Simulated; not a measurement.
Fm22+, configuration [Xe] 4f14 5d10. Calculated with a radial shooting solver on a logarithmic mesh with Libxc functionals: non-relativistic Kohn-Sham, PBE, spin-polarised, spherical densities, point nucleus; relativity is left out, which matters for an element this heavy.

X-ray form factor f0, the Fourier transform of the density (f0(0) = 78):

| sin(theta)/lambda (1/angstrom) | f0 (electrons) |
|---|---|
| 0.05 | 77.761 |
| 0.1 | 77.053 |
| 0.15 | 75.901 |
| 0.2 | 74.343 |
| 0.25 | 72.431 |
| 0.3 | 70.226 |
| 0.4 | 65.200 |
| 0.5 | 59.792 |
| 0.6 | 54.457 |
| 0.8 | 45.145 |
| 1 | 38.147 |
| 1.25 | 31.783 |
| 1.5 | 26.746 |
| 2 | 19.020 |

Timing: the run behind this took 0.19 s of wall time on one thread (processor not recorded).
